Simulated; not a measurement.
Reactions of CH$_{9}$AlOSi$_{2}$, SMILES `C[SiH]([AlH2])O[SiH3]`.

Isolated molecules relaxed with PBE0-D4/def2-TZVP; ΔE leaves out vibrations. CCSD(T)/CBS is the MP2 limit (def2-TZVPP, def2-QZVPP) plus CCSD(T) − MP2 in def2-TZVPP, frozen cores. This one scheme is used for every species. DFT in def2-TZVPP. For Br outer-core shells are correlated without core-valence functions, which leaves a few kJ/mol of doubt a bond. Scalar relativity is left out up to krypton. One conformer a species, not always the lowest.

```tsv
reaction	PBE0-D4 (kJ/mol)	ωB97X-V (kJ/mol)	CCSD/CBS(def2) (kJ/mol)	CCSD(T)/CBS(def2) (kJ/mol)
`C[SiH]([AlH2])O[SiH3]` + `C[SiH](N)Cl` → `C[SiH](Cl)[NH][AlH2]` + `C[SiH2]O[SiH3]`	-108	-120	-125	-125
`C[SiH]([AlH2])O[SiH3]` + `C#C[SiH](O)F` → `C#C[SiH](F)OC` + `[AlH2][SiH2]O[SiH3]`	98	91	98	99
`C[SiH]([AlH2])O[SiH3]` + `OB1CC1` → `[AlH2][O]B1CC1` + `C[SiH2]O[SiH3]`	-143	-158	-166	-162
`C[SiH]([AlH2])O[SiH3]` + `F[SiH](F)S` → `F[SiH](F)[AlH2]` + `C[SiH](S)O[SiH3]`	-8	-10	-9	-9
`C[SiH]([AlH2])O[SiH3]` + `CNCS` → `[AlH2][NH]CS` + `C[SiH](C)O[SiH3]`	-188	-194	-200	-201
`C[SiH]([AlH2])O[SiH3]` + `N[Si]S` → `[AlH2][SiH2]O[SiH3]` + `CS[Si]N`	57	56	58	57
`C[SiH]([AlH2])O[SiH3]` + acetonitrile → `C[SiH](C)O[SiH3]` + `N#[C][AlH2]`	-82	-96	-104	-104
`C[SiH]([AlH2])O[SiH3]` + `[SiH3]O[Si]Br` → `[AlH2][SiH]([SiH3])O[SiH3]` + `CO[Si]Br`	168	181	193	189
`C[SiH]([AlH2])O[SiH3]` + `OC[SiH2][SiH3]` → `[AlH2][O]C[SiH2][SiH3]` + `C[SiH2]O[SiH3]`	-141	-156	-160	-158
`C[SiH]([AlH2])O[SiH3]` + `O[SiH2]S` → `O[SiH2][AlH2]` + `C[SiH](S)O[SiH3]`	-9	-9	-9	-9
```

Largest T1 diagnostic: 0.014, for `N[Si]S`.

Wall-clock times of runs on species here (5 to 15 atoms): PBE0-D4/def2-TZVPP single point (26 runs), 0.55 to 7.5 s each on 2 to 4 threads, plus one NVIDIA H100 GPU for one of the runs; PBE0-D4/def2-TZVP vibrational analysis (18 runs), 12 s to 6.1 min each on 2 to 4 threads, plus one NVIDIA H100 GPU for one of the runs. They ran on various AMD EPYC, Arm Neoverse and Intel Xeon processors (where recorded). Some hosts and some GPUs were shared with other jobs. The program was a development build.
